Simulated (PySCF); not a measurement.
Exercise with solution: oscillator strength and radiative lifetime

Ga(F)2(Cl)(NH3) (ClF2GaH3N), SMILES N.[F][Ga]([F])[Cl] (of its parts, which are bonded in the computed structure), neutral, multiplicity 1.

Coordinates come from a PBE0-D3(BJ)/def2-SVP optimisation. The structure was generated by enumeration; whether it is a known compound was not checked.

TDDFT-PBE/def2-SVPD (PySCF 2.14.0) puts the first singlet state with f over 0.02 at 5.92 eV (vertical), with the transition dipole (0.473, -0.087, 0.000) in atomic units.

Find the oscillator strength, the wavelength and the radiative lifetime that this transition would have in vacuum if emission retraced absorption.


|μ|² = 0.2313 au, so |μ| = 1.22 D. ΔE = 5.92/27.211 = 0.2176 hartree. f = (2/3) ΔE |μ|² = 0.034 (the program prints 0.034).
λ = 1239.84/5.92 = 209 nm; ν = 47748 cm⁻¹.
Einstein's coefficient A = 0.6670 ν² f s⁻¹ (ν in cm⁻¹) = 5.1e7 s⁻¹, so τ = 1/A = 20 ns. This state is S2; the lower singlet has f = 0.015. The figure is the radiative limit of this one transition; relaxation, internal conversion, crossing to triplets and a medium change what is measured.
